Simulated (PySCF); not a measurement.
Work out the structure from these simulated measurements.

Formula: C3H6F3NSi2.

- 1H NMR: chemical shifts (computed TMS as zero) by class: 4.97 (2 H), 4.92 (2 H), 2.12 (1 H), 0.58 (1 H) ppm [GIAO PBE0/pcSseg-1]
- NMR, other nuclei: isotropic shieldings of nuclei other than C and H, by class: 262 (1 N), 248 (3 F), 391 (1 Si), 409 (1 Si) ppm [GIAO PBE0/pcSseg-1]
- 13C NMR: chemical shifts (computed TMS as zero) by class: 139.2 (1 C), 104.5 (1 C), 88.3 (1 C) ppm [GIAO PBE0/pcSseg-1]
- Dipole: 2.88 D [PBE0/def2-SVPD]
- UV, strongest line: among the 8 lowest singlet transitions: S8 at 7.43 eV (167 nm, f = 0.049) [TDDFT PBE0/def2-SVPD]
- Rotational structure: rotational constants A, B, C: 2.515, 0.493, 0.466 GHz [GFN2-xTB]
- Triplet: lowest triplet excitation (Tamm–Dancoff): 4.91 eV [TDA PBE0/def2-SVPD]

The electronic properties come from PySCF, for the isolated species, density fitting. Levels stand in brackets. One conformer (not necessarily the lowest) at the GFN2-xTB geometry, without solvent, vibrations or thermal averaging. Each NMR value is the plain mean over a class of atoms that symmetry, rotation or inversion makes alike.

Question: What is the compound? Reason from the data.

Answer: Numbering: `[CH:1]#[C:2][SiH2:3][NH:4][SiH2:5][C:6]([F:7])([F:8])[F:9]`. Its formula, C3H6F3NSi2, gives 2 degrees of unsaturation: 0 rings and 2 π bonds in the structure found. 3 carbons fall into 3 classes; from least to most shielded: CF3 carbon [C6] (139.2 ppm), terminal alkyne carbon [C1] (104.5 ppm), alkyne carbon [C2] (88.3 ppm). Hydrogen classes from least to most shielded: 2 H on an SiH2 silicon, Si3 (4.97 ppm), 2 H on an SiH2 silicon, Si5 (4.92 ppm), 1 H on a terminal alkyne carbon, C1 (2.12 ppm), 1 H on a nitrogen bridging silicon atoms, N4 (0.58 ppm). The other shieldings belong to: 262 ppm, nitrogen bridging silicon atoms [N4]; 248 ppm, fluorine of a CF3 group [F7/F8/F9]; 391 ppm, SiH2 silicon [Si5]; 409 ppm, SiH2 silicon [Si3]. The optimised geometry has point group C1 and is an asymmetric top. Structure: `FC(F)([SiH2]N[SiH2]C#C)F`. Computed isomers that give other values at the same levels: `C#CCN[SiH2][Si](F)(F)F` (13C chemical shifts (computed TMS as zero) by class: 87.1 (1 C), 79.5 (1 C), 38.2 (1 C) ppm). The assignments are read from this structure; whether some other isomer fits the data as well wasn't checked.

Shape of the structure used: `[CH:1]#[C:2][SiH2:3][NH:4][SiH2:5][C:6]([F:7])([F:8])[F:9]`: C2–Si3–N4–Si5 -68°, Si3–N4–Si5–C6 -178°, N4–Si5–C6–F7 -171°.

Wall time of the runs with 15 atoms in the input: PBE0/pcSseg-1 NMR shielding (2 runs), 60 s each; TDDFT PBE0/def2-SVPD, 1.7 min. They ran on one thread of Arm Neoverse N1. The times give a sense of scale, and aren't a controlled comparison. The hosts were shared with other jobs, which can slow a run.
